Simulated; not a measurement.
```yaml
crystal:
  periodic: [false, false, false]
  atoms:
    - {symbol: C, position_ang: [-3.308186, 0.188512, 1.173620]}
    - {symbol: C, position_ang: [-2.547877, -1.061914, 1.349645]}
    - {symbol: C, position_ang: [-1.152591, -1.169208, 0.864208]}
    - {symbol: C, position_ang: [-0.330916, -2.428453, 1.019898]}
    - {symbol: C, position_ang: [1.028898, -2.513808, 0.541137]}
    - {symbol: C, position_ang: [1.660671, -1.321774, -0.135912]}
    - {symbol: C, position_ang: [3.031947, -1.330221, -0.648225]}
    - {symbol: O, position_ang: [3.586394, -0.204420, -1.272465]}
    - {symbol: C, position_ang: [2.880193, 0.993297, -1.449225]}
    - {symbol: C, position_ang: [1.499736, 1.141709, -0.985264]}
    - {symbol: C, position_ang: [0.707108, 2.414708, -1.157547]}
    - {symbol: C, position_ang: [-0.651449, 2.483994, -0.672664]}
    - {symbol: C, position_ang: [-1.314320, 1.309523, 0.010202]}
    - {symbol: C, position_ang: [-2.706124, 1.361336, 0.514369]}
    - {symbol: C, position_ang: [-0.532465, 0.030317, 0.188814]}
    - {symbol: C, position_ang: [0.863451, -0.049352, -0.306791]}
    - {symbol: H, position_ang: [-4.395157, 0.250671, 1.559892]}
    - {symbol: H, position_ang: [-3.039295, -1.969277, 1.869554]}
    - {symbol: H, position_ang: [-0.815194, -3.338723, 1.541847]}
    - {symbol: H, position_ang: [1.641854, -3.484076, 0.668197]}
    - {symbol: H, position_ang: [3.768821, -2.216877, -0.597945]}
    - {symbol: H, position_ang: [3.506375, 1.802160, -1.983365]}
    - {symbol: H, position_ang: [1.197752, 3.321872, -1.676774]}
    - {symbol: H, position_ang: [-1.259570, 3.458075, -0.802492]}
    - {symbol: H, position_ang: [-3.320067, 2.331919, 0.387297]}
basis:
  gaussian: {orbitals: aug-cc-pVDZ, nuclear_model: gaussian}
total_charge: 1
hamiltonian: {xc: {name: HSE06}}
scf: {omitted_lower_state_checks: [starts]}
output: {forces: true}
```

```sh
$ dft run in.yaml --threads 4 --pin off --events-out ev --progress --plain --max-ram 6963MiB
```

Q: Does this run fit into the memory that it is given?

A: No. It has 449 basis functions, and the program plans for 8 GiB where 7 GiB are given.

Timing: the run behind this (25 atoms in its input) lasted 50 s of wall time on 4 threads of Intel Xeon 6975P-C. The host was shared, and the program was a development build.
